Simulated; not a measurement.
Results of a calculation; reference values are marked as such.
Sg8+, 98 electrons, occupied as [Rn] 5f12. Level of theory: Dirac Kohn-Sham, BLYP, spin-unpolarised, spherical densities, finite nucleus; open shells fill j = l - 1/2 first; Fermi nuclear charge, rms radius 5.97 fm (estimated from 0.836 A^(1/3) + 0.57 fm) (a radial shooting solver on a logarithmic mesh with Libxc functionals).

Unscreened Slater integrals over Kohn-Sham orbitals (eV). Large and small components are both included.

| integral | value |
|---|---|
| F0(6p3/2,6p3/2) | 18.648 |
| F2(6p3/2,6p3/2) | 10.323 |
| F0(6p3/2,5f7/2) | 21.666 |
| F2(6p3/2,5f7/2) | 8.9293 |
| G2(6p3/2,5f7/2) | 4.3950 |
| G4(6p3/2,5f7/2) | 3.5151 |
| F0(6p3/2,5f5/2) | 21.767 |
| F2(6p3/2,5f5/2) | 8.8087 |
| G2(6p3/2,5f5/2) | 4.1596 |
| G4(6p3/2,5f5/2) | 3.3571 |
| F0(6p3/2,6p1/2) | 19.958 |
| G2(6p3/2,6p1/2) | 9.7986 |
| F0(5f7/2,5f7/2) | 29.668 |
| F2(5f7/2,5f7/2) | 15.122 |
| F4(5f7/2,5f7/2) | 10.056 |
| F6(5f7/2,5f7/2) | 7.4589 |
| F0(5f7/2,5f5/2) | 29.984 |
| F2(5f7/2,5f5/2) | 15.273 |
| F4(5f7/2,5f5/2) | 10.157 |
| G2(5f7/2,5f5/2) | 15.236 |
| G4(5f7/2,5f5/2) | 10.136 |
| G6(5f7/2,5f5/2) | 7.5196 |
| F0(5f7/2,6p1/2) | 24.381 |
| G4(5f7/2,6p1/2) | 5.4757 |
| F0(5f5/2,5f5/2) | 30.312 |
| F2(5f5/2,5f5/2) | 15.441 |
| F4(5f5/2,5f5/2) | 10.272 |
| F0(5f5/2,6p1/2) | 24.529 |
| G2(5f5/2,6p1/2) | 6.9589 |
| F0(6p1/2,6p1/2) | 21.797 |

Cost: the run behind this needed 0.17 s of wall time on one thread (processor not recorded).
